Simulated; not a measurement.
Consider the cleavage of the B–Si bond: `CNB(C)[SiH3]` + NH₃ → `CNB(C)N` + SiH₄.

Isolated molecules relaxed with PBE0-D4/def2-TZVP; ΔE leaves out vibrations. CBS: MP2 limit from def2 TZ/QZ plus the TZ coupled-cluster correction, frozen cores. This one scheme is used for every species. DFT in def2-TZVPP. One conformer a species, not always the lowest.

CCSD(T)/CBS gives -23.0 kcal/mol.

(1) Another level gave -22.5 kcal/mol. Which?
A. MP2/def2-TZVPP
B. HF/def2-TZVPP
C. PBE0/def2-TZVPP
D. PBE/def2-TZVPP

Largest T1 diagnostic among the species: 0.013.

## Answers

(1) C. PBE0 -22.5, MP2/def2-TZVPP -24.4, PBE -20.9, HF/def2-TZVPP -29.0 kcal/mol.

The D4 term adds +0.9 kcal/mol with B3LYP and +0.5 kcal/mol with PBE0; it sums over pairs of atoms, weighted by their polarisabilities, and B3LYP, whose exchange is more repulsive, gets the larger term. From PBE to PBE0 (25 % exact exchange), in def2-TZVPP and without D4, ΔE moves by −1.6 kcal/mol.

B3LYP here is the variant with VWN-RPA as its local correlation; programs differ in this.

CCSD(T)/CBS has its own doubt, a few kJ/mol and more with outer-core shells, so smaller differences from it don't rank the levels.

Wall-clock times of runs on species here (4 to 15 atoms): PBE0-D4/def2-TZVPP single point (4 runs), 0.45 to 4.2 s each; CCSD(T)/def2-TZVPP single point (4 runs), 1 s to 17 min each. They ran on 2 to 4 threads of AMD EPYC 7R13 or Arm Neoverse V1 (where recorded). Some hosts were shared with other jobs. The program was a development build.
